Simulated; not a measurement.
Results of a calculation; reference values are marked as such.
Fm+, 99 electrons, occupied as [Rn] 5f10.5 6d0.5 7s1 7p1 (fractional occupations, a model configuration).

Code: a radial shooting solver on a logarithmic mesh with Libxc functionals. Model: scalar-relativistic Kohn-Sham, r2SCAN, spin-unpolarised, spherical densities, finite nucleus; meta-GGA in the generalised Kohn-Sham scheme; Fermi nuclear charge, rms radius 5.89 fm (estimated from 0.836 A^(1/3) + 0.57 fm).

Energy parts (hartree):
part                       energy
total                 -34696.0657
kinetic                42396.0011
electron-nucleus      -89241.3845
Hartree                12698.9886
exchange-correlation    -549.6710

Orbitals (lengths in bohr, moments of r in powers of bohr; r(max) is where P^2 peaks):
orbital	occ.	eigenvalue (hartree)	<1/r>	r(max)
1s	2	-5245.212	143.7	0.006917
2s	2	-1015.565	33.97	0.04224
2p	6	-816.3617	26.92	0.03707
3s	2	-264.1820	12.41	0.1203
3p	6	-209.7728	10.46	0.1252
3d	10	-168.3970	9.591	0.1029
4s	2	-71.26638	5.435	0.2669
4p	6	-53.50918	4.673	0.2892
4d	10	-37.66224	4.211	0.2917
4f	14	-21.66266	3.868	0.2501
5s	2	-16.91599	2.503	0.5443
5p	6	-11.25057	2.131	0.6086
5d	10	-5.80286	1.796	0.6771
6s	2	-2.84615	1.075	1.136
6p	6	-1.48407	0.8380	1.371
5f	10.5	-0.81426	1.264	0.8151
7s	1	-0.45243	0.3818	2.877
6d	0.5	-0.37516	0.5099	1.950
7p	1	-0.25288	0.2814	3.845

The highest occupied level is 7p at -6.881 eV. The density falls to 0.001 e/bohr^3 at r = 5.05 bohr. Summed over all electrons, <r^2> = 84.05 bohr^2, which gives a Langevin (diamagnetic) susceptibility term of -66.6 x 10^-6 cm^3/mol.

Timing: the calculation behind this took 0.18 s of wall time on one thread (processor not recorded).
